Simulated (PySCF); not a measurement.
Delta-SCF ions had no search for a lower state. Excitations are Tamm–Dancoff values on a coarser integration grid. The basis has no diffuse functions, so Rydberg states are missing or too high.

# C5H8, SMILES `C=C=CCC` (charge 0, multiplicity 1)

Method: ωB97X-D3(BJ)/def2-TZVP // PBE0-D3(BJ)/def2-TZVP run with PySCF 2.14.0.

```
Item                                                              Result
-------------------------------------------  ---------------------------
HOMO                                                            -9.60 eV
dipole moment                                                     0.46 D
HOMO–LUMO gap                                                   12.10 eV
LUMO                                                             2.50 eV
S1 excitation (TDA)                                              5.97 eV
S1 oscillator strength                                             0.000
brightest of the four lowest singlets (TDA)                      8.22 eV
T1 excitation (TDA)                                              4.78 eV
S1–T1 gap (TDA)                                                  1.18 eV
vertical ionisation energy (Delta-SCF)                           9.41 eV
total energy                                                -195.4603 Ha
cost                                         very roughly 4 core-minutes
```

```xyz
13

C      2.6909     0.3632    -0.3432
C      1.5477     0.1089     0.2229
C      0.4015    -0.1519     0.7805
C     -0.8059    -0.6717     0.0558
C     -1.9899     0.2815     0.1508
H      3.4662    -0.3933    -0.4133
H      2.9080     1.3412    -0.7613
H      0.2958     0.0334     1.8490
H     -1.0858    -1.6405     0.4858
H     -0.5476    -0.8528    -0.9900
H     -2.2608     0.4705     1.1929
H     -1.7531     1.2429    -0.3101
H     -2.8669    -0.1316    -0.3528
```
